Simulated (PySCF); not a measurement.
A series of related molecules.

All values: PBE0/pcSseg-1 (PySCF) at GFN2-xTB geometries, gas phase, one conformer each.

(1) Rank by HOMO–LUMO gap, lowest first.
A. `CC(=O)OC=C1CC(C)C1`
B. `CC(=O)NC=C1CC(C)C1`
C. `CC1CC(=CCC#N)C1`
D. `CC1CC(C1)=CC(C)=C`
E. `CC1CC(=CC(Cl)Cl)C1`

(2) Rank by the lowest Hirshfeld charge on any atom, highest value first.
A. `CC(=O)NC=C1CC(C)C1`
B. `CCC=C1CC(C)C1`
C. `CC(=O)OC=C1CC(C)C1`
D. `C(OC)C=C1CC(C)C1`
E. `FCC=C1CC(C1)C`
F. `CC1CC(=CCC#N)C1`

(3) Rank by the lowest IAO charge on any atom, highest value first.
A. `CC1CC(=COC(C)C)C1`
B. `CC1CC(=CCF)C1`
C. `N(C=C1CC(C1)C)C(C)=O`

## Answers

(1) D (5.67 eV), B (6.10 eV), A (6.53 eV), E (6.79 eV), C (7.17 eV).

(2) B (-0.119 e), E (-0.136 e), D (-0.153 e), F (-0.239 e), C (-0.259 e), A (-0.285 e).

(3) B (-0.419 e), A (-0.436 e), C (-0.489 e).

All values together:

```
            SMILES   formula  μ (D)  HOMO (eV)  LUMO (eV)  lowest IAO charge (e)  highest IAO charge (e)  lowest Hirshfeld charge (e)  highest Hirshfeld charge (e)
     CCC=C1CC(C)C1     C8H14   0.30      -6.62       0.49             -0.417 (C)              +0.144 (H)                   -0.119 (C)                    +0.040 (H)
 C=C(C)C=C1CC(C)C1     C9H14   1.09      -6.14      -0.47             -0.422 (C)              +0.148 (H)                   -0.119 (C)                    +0.045 (H)
CC1CC(=CC(Cl)Cl)C1  C7H10Cl2   3.51      -7.41      -0.62             -0.419 (C)              +0.180 (H)                   -0.117 (C)                    +0.051 (H)
    COCC=C1CC(C)C1    C8H14O   2.05      -7.00       0.13             -0.418 (C)              +0.155 (H)                   -0.153 (O)                    +0.048 (H)
 CC1CC(=COC(C)C)C1    C9H16O   1.24      -5.91       0.78             -0.436 (C)              +0.150 (H)                   -0.128 (C)                    +0.055 (C)
     CC1CC(=CCF)C1    C7H11F   2.50      -7.15       0.03             -0.419 (C)              +0.150 (H)                   -0.136 (F)                    +0.045 (H)
   CC1CC(=CCC#N)C1    C8H11N   4.45      -7.37      -0.20             -0.419 (C)              +0.182 (H)                   -0.239 (N)                    +0.082 (C)
CC(=O)NC=C1CC(C)C1   C8H13NO   3.90      -6.13      -0.04             -0.489 (O)              +0.438 (C)                   -0.285 (O)                    +0.178 (C)
CC(=O)OC=C1CC(C)C1   C8H12O2   2.41      -6.70      -0.18             -0.476 (C)              +0.530 (C)                   -0.259 (O)                    +0.219 (C)
```

Conformers: `[CH3:1][CH2:2][CH:3]=[C:4]1[CH2:5][CH:6]([CH3:7])[CH2:8]1` with C1–C2–C3–C4 -119°; `[CH2:1]=[C:2]([CH3:3])[CH:4]=[C:5]1[CH2:6][CH:7]([CH3:8])[CH2:9]1` with C1–C2–C4–C5 179°; `[CH3:1][CH:2]1[CH2:3][C:4](=[CH:5][CH:6]([Cl:7])[Cl:8])[CH2:9]1` with C4–C5–C6–Cl7 -120°; `[CH3:1][O:2][CH2:3][CH:4]=[C:5]1[CH2:6][CH:7]([CH3:8])[CH2:9]1` with C1–O2–C3–C4 69°, O2–C3–C4–C5 -116°; `[CH3:1][CH:2]1[CH2:3][C:4](=[CH:5][O:6][CH:7]([CH3:8])[CH3:9])[CH2:10]1` with C4–C5–O6–C7 -161°, C5–O6–C7–C8 -166°; `[CH3:1][CH:2]1[CH2:3][C:4](=[CH:5][CH2:6][F:7])[CH2:8]1` with C4–C5–C6–F7 129°; `[CH3:1][CH:2]1[CH2:3][C:4](=[CH:5][CH2:6][C:7]#[N:8])[CH2:9]1` with C4–C5–C6–C7 -106°; `[CH3:1][C:2](=[O:3])[NH:4][CH:5]=[C:6]1[CH2:7][CH:8]([CH3:9])[CH2:10]1` with C1–C2–N4–C5 -179°, C2–N4–C5–C6 179°; `[CH3:1][C:2](=[O:3])[O:4][CH:5]=[C:6]1[CH2:7][CH:8]([CH3:9])[CH2:10]1` with C1–C2–O4–C5 179°, C2–O4–C5–C6 178°.

Run times: 9 timed runs behind this (PBE0/pcSseg-1 NMR shielding; inputs of 19 to 26 atoms) took 48 to 99 s of wall time each (median 73 s), on one thread of Arm Neoverse N1. The hosts were shared with other jobs, which can slow a run.
